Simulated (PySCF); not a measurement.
The aim was a calculation of triethylamine (C6H15N), singlet, geometry from GFN2-xTB with CCSD/STO-3G (PySCF).

Input for PySCF:
```python
from pyscf import gto, scf, cc

mol = gto.Mole()
mol.atom = '''
    C    -1.65734729    1.96293200   -0.08726551
    C    -0.58248885    1.15358805   -0.80450976
    N     0.23592547    0.36494374    0.10301469
    C    -0.50408012   -0.59603970    0.90204749
    C    -1.19431138   -1.73832383    0.14501123
    C     1.39296132   -0.18535539   -0.58531764
    C     2.41612174   -0.79803091    0.36471871
    H    -1.22489425    2.47232377    0.76976579
    H    -2.06324031    2.70711693   -0.76848101
    H    -2.47666120    1.33453075    0.25169408
    H    -1.04989212    0.53526331   -1.59167111
    H     0.09442522    1.85333510   -1.30480418
    H     0.19226591   -1.01977462    1.62811825
    H    -1.25382218   -0.03962832    1.46766311
    H    -0.47019606   -2.34008150   -0.39900618
    H    -1.92648327   -1.35302233   -0.56059299
    H    -1.70911395   -2.38175945    0.85417407
    H     1.10990088   -0.92862616   -1.35202467
    H     1.86994548    0.64990246   -1.10779590
    H     2.08029684   -1.75413693    0.75732531
    H     3.35000295   -0.96193364   -0.16783802
    H     2.60085512   -0.12073685    1.19426353
'''
mol.basis = 'sto-3g'
mol.verbose = 4
mol.build()

mf = scf.RHF(mol)
mf.kernel()

mycc = cc.CCSD(mf, frozen=14)
mycc.kernel()
print('E(CCSD) = %.10f' % mycc.e_tot)
```

What the program printed (banner, timings and long lists left out):

```
PySCF version 2.14.0

[INPUT] verbose = 4
[INPUT] num. atoms = 22
[INPUT] num. electrons = 58
[INPUT] charge = 0
[INPUT] spin (= nelec alpha-beta = 2S) = 0
[INPUT] symmetry False subgroup None
[INPUT] Mole.unit = angstrom
[INPUT] Symbol           X                Y                Z      unit          X                Y                Z       unit  Magmom
[...]
nuclear repulsion = 341.017472723266
number of shells = 36
number of NR pGTOs = 150
number of NR cGTOs = 50
basis = sto-3g
ecp = {}

******** <class 'pyscf.scf.hf.RHF'> ********
method = RHF
initial guess = minao
damping factor = 0
level_shift factor = 0
DIIS = <class 'pyscf.scf.diis.CDIIS'>
diis_start_cycle = 1
diis_space = 8
diis_damp = 0
SCF conv_tol = 1e-09
SCF conv_tol_grad = None
SCF max_cycles = 50
direct_scf = True
direct_scf_tol = 1e-13
Set gradient conv threshold to 3.16228e-05
Initial guess from minao.
init E= -288.161112512034
[...]
cycle= 1 E= -286.880175700959  delta_E= 1.28  |g|= 0.331  |ddm|= 5.37
[...]
cycle= 2 E= -286.922085892147  delta_E= -0.0419  |g|= 0.0899  |ddm|= 0.569
[...]
cycle= 3 E= -286.925097928157  delta_E= -0.00301  |g|= 0.0245  |ddm|= 0.164
[...]
cycle= 4 E= -286.925367891905  delta_E= -0.00027  |g|= 0.00289  |ddm|= 0.0536
[...]
cycle= 5 E= -286.925374133227  delta_E= -6.24e-06  |g|= 0.000695  |ddm|= 0.01
[...]
cycle= 6 E= -286.925374475013  delta_E= -3.42e-07  |g|= 0.000124  |ddm|= 0.00247
[...]
cycle= 7 E= -286.925374486557  delta_E= -1.15e-08  |g|= 1.41e-05  |ddm|= 0.000494
[...]
cycle= 8 E= -286.925374486682  delta_E= -1.25e-10  |g|= 3.15e-06  |ddm|= 3.93e-05
[...]
Extra cycle  E= -286.925374486688  delta_E= -5.23e-12  |g|= 9.89e-07  |ddm|= 5.85e-06
converged SCF energy = -286.925374486688

******** <class 'pyscf.cc.ccsd.CCSD'> ********
CC2 = 0
CCSD nocc = 15, nmo = 36
frozen orbitals 14
max_cycle = 50
direct = 0
conv_tol = 1e-07
conv_tol_normt = 1e-05
diis_space = 6
diis_start_cycle = 0
diis_start_energy_diff = 1e+09
Init t2, MP2 energy = -287.12738929239  E_corr(MP2) -0.202014805701919
Init E_corr(CCSD) = -0.202014805702304
cycle = 1  E_corr(CCSD) = -0.246169896332466  dE = -0.0441550906  norm(t1,t2) = 0.0534077
cycle = 2  E_corr(CCSD) = -0.258213912949195  dE = -0.0120440166  norm(t1,t2) = 0.0164929
cycle = 3  E_corr(CCSD) = -0.26355197469702  dE = -0.00533806175  norm(t1,t2) = 0.0057988
cycle = 4  E_corr(CCSD) = -0.263600264180675  dE = -4.82894837e-05  norm(t1,t2) = 0.000839865
cycle = 5  E_corr(CCSD) = -0.263571173925183  dE = 2.90902555e-05  norm(t1,t2) = 0.000300393
cycle = 6  E_corr(CCSD) = -0.263571658559368  dE = -4.84634185e-07  norm(t1,t2) = 6.92258e-05
cycle = 7  E_corr(CCSD) = -0.263571069695114  dE = 5.88864254e-07  norm(t1,t2) = 1.91812e-05
cycle = 8  E_corr(CCSD) = -0.263571022950074  dE = 4.67450395e-08  norm(t1,t2) = 6.22152e-06
CCSD converged
E(CCSD) = -287.1889455096378  E_corr = -0.2635710229500743
E(CCSD) = -287.1889455096
```

Problem. What went wrong, and how is it mended?

Solution. frozen counts orbitals, but it was given the number of core electrons (14), so valence orbitals were frozen too. The run ends without an error, but with the wrong result: -287.18895 Eh against -287.39678 Eh for the correct input (130.4 kcal/mol). Mend: give the number of core orbitals, or none as in the mended run.
```diff
-mycc = cc.CCSD(mf, frozen=14)
+mycc = cc.CCSD(mf)
 mycc.kernel()
```
